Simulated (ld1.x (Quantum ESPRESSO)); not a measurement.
Plane-wave convergence, TM potential for Br

Br, norm-conserving Troullier–Martins (Kleinman–Bylander form), made with ld1.x (Quantum ESPRESSO) 7.5 (PBEsol, scalar-relativistic). Core [Ar], reference 3d10 4s1 4p6. Waves: 4s (bound): rc 1.55 bohr; 4p (bound): rc 1.65 bohr; 3d (bound): rc 0.85 bohr. Local part: the d channel. Core correction: Bessel-smoothed model core, default radius (core density twice the valence density).

The pseudo-atom Hamiltonian at the reference potential is diagonalised in spherical Bessel functions j_l(qr) that vanish at 20 bohr, with q² up to the cutoff. All-electron valence levels (Ry): 4s -1.5380, 4p -0.6213, 3d -5.0167.

Problem. How do the lowest levels (Ry) of each channel move with the cutoff, and are there ghosts?

Solution.

```csv
cutoff (Ry),s #1,s #2,s #3,p #1,p #2,p #3,d #1,d #2,f #1,Σ f·Δε (mRy)
8,-1.6887,-0.1248,0.0387,-0.6085,0.0329,0.1179,0.0707,0.1447,0.1183,51094.9
15,-3.7286,-1.4796,-0.0245,-0.6146,0.0327,0.1174,0.0669,0.1196,0.1183,50927.9
25,-15.1190,-1.5239,-0.0305,-0.6196,0.0327,0.1174,0.0141,0.0808,0.1183,50326.5
35,-26.4427,-1.5294,-0.0305,-0.6217,0.0326,0.1173,-0.1243,0.0759,0.1183,48929.2
50,-38.3285,-1.5370,-0.0306,-4.0997,-0.6209,0.0327,-0.4230,0.0742,0.1183,45934.9
70,-45.5537,-1.5378,-0.0306,-10.9735,-0.6213,0.0327,-0.9324,0.0734,0.1183,40837.8
100,-50.3877,-1.5380,-0.0308,-17.8055,-0.6213,0.0327,-2.0166,0.0727,0.1183,29995.1
140,-52.9760,-1.5380,-0.0310,-21.6381,-0.6213,0.0327,-3.5987,0.0722,0.1183,14174.5
180,-53.6473,-1.5380,-0.0311,-23.2333,-0.6213,0.0327,-4.4997,0.0720,0.1183,5163.7
260,-53.7822,-1.5381,-0.0312,-23.9016,-0.6213,0.0327,-4.9834,0.0719,0.1183,327.2
400,-53.7905,-1.5381,-0.0312,-23.9222,-0.6213,0.0327,-5.0161,0.0719,0.1183,0.0
```

Result: ghost states, extra bound levels that the all-electron valence spectrum of the same l lacks: s at -731.9 eV, p at -325.5 eV (a true bound ghost makes a file unfit for plane-wave use); 10 mRy is reached at over 300 Ry and 1 mRy at over 300 Ry.

Its largest configuration-test error is -810 meV.

Time and hardware: the calculation behind this took 2.2 s on one thread (processor not recorded).
